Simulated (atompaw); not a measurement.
Cutoff test, zirconium, PAW (atompaw)

atompaw 4.2.0.5 input, output lines left out:

```
Zr 40
LDA-PW scalarrelativistic loggrid 1500 logderivrange -6 5 276
5 5 4 0 0 0
5 0 1.75
5 1 0.25
4 2 2
0 0 0
c
c
c
v
v
c
c
v
v
c
v
2
3.00 2.25 2.20 2.65
n
n
y
2.7
n
bloechl sinc
3 -0.5 ultrasoft
```

The pseudo-atom Hamiltonian at the reference potential is diagonalised in spherical Bessel functions j_l(qr) that vanish at 20 bohr, with q² up to the cutoff. All-electron valence levels (Ry): 4s -4.0306, 5s -0.3518, 4p -2.4125, 5p -0.1258, 4d -0.2949.

How do the lowest levels (Ry) of each channel move with the cutoff, and are there ghosts?

```tsv
cutoff (Ry)	s #1	s #2	p #1	p #2	d #1	d #2	f #1	f #2	Σ f·Δε (mRy)
8	-3.8386	-0.3325	-2.1103	-0.0954	-0.1795	0.0460	0.0938	0.2058	2469.6
12	-3.9923	-0.3467	-2.3267	-0.1142	-0.2563	0.0421	0.0938	0.2057	680.9
18	-4.0270	-0.3514	-2.4018	-0.1239	-0.2897	0.0407	0.0938	0.2057	83.4
25	-4.0301	-0.3518	-2.4116	-0.1256	-0.2942	0.0405	0.0938	0.2057	7.8
35	-4.0306	-0.3518	-2.4125	-0.1258	-0.2949	0.0404	0.0938	0.2057	0.3
45	-4.0306	-0.3518	-2.4125	-0.1258	-0.2949	0.0404	0.0938	0.2057	0.0
400	-4.0306	-0.3518	-2.4125	-0.1258	-0.2949	0.0404	0.0938	0.2057	0.0
```

Result: no extra level below or beside the all-electron valence levels (s, p, d, f tested); 10 mRy is reached at 25 Ry and 1 mRy at 35 Ry.

Cost: the atompaw run behind this took 6.4 s of wall time on one thread (processor not recorded).
